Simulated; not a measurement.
Results of a calculation; reference values are marked as such.
Q: These are the eigenvalues of the occupied orbitals of an atom or ion with whole-number occupations (eV). Code: a radial shooting solver on a logarithmic mesh with Libxc functionals. Model: scalar-relativistic Kohn-Sham, PBE, spin-polarised, spherical densities, point nucleus.

orbital  eigenvalue
1s up     -154364.0
1s down   -154364.0
2s up     -30212.77
2s down   -30212.73
2p up     -23839.51
2p down   -23839.46
3s up     -7899.860
3s down   -7899.832
3p up     -6177.386
3p down   -6177.356
3d up     -4959.233
3d down   -4959.203
4s up     -2148.556
4s down   -2148.506
4p up     -1589.947
4p down   -1589.894
4d up     -1125.606
4d down   -1125.549
4f up     -665.1834
4f down   -665.1307
5s up     -512.3236
5s down   -512.2186
5p up     -331.9580
5p down   -331.8704
5d up     -170.7401
5d down   -170.6115
6s up      -83.8607
6s down    -83.1701
6p up      -41.8291
6p down    -41.0097
5f up      -24.3952
5f down    -24.0071
7s up      -12.3225
7s down    -11.6317
7p up       -5.8478
6f up       -0.4570

Which element is it, and in what charge state? The configuration may be excited. Open shells, if any, are filled with parallel spins first.

A: Z = 103, lawrencium, charge 0: Lr in [Hg] 5f14 6p5 7s2 7p1 6f1. The list shows which subshells hold electrons but not how many an open one holds; the 1s level, -5672.8 hartree, gives Z - s = 106.5 by -(Z - s)^2/2, which with screening and relativity narrows Z to a few neighbours, and the depths of the outer levels then fix element, charge and occupations together.

The run behind this took 0.5 s (wall time) on one thread of Arm Neoverse V2. The host was shared with other jobs, which can slow a run.
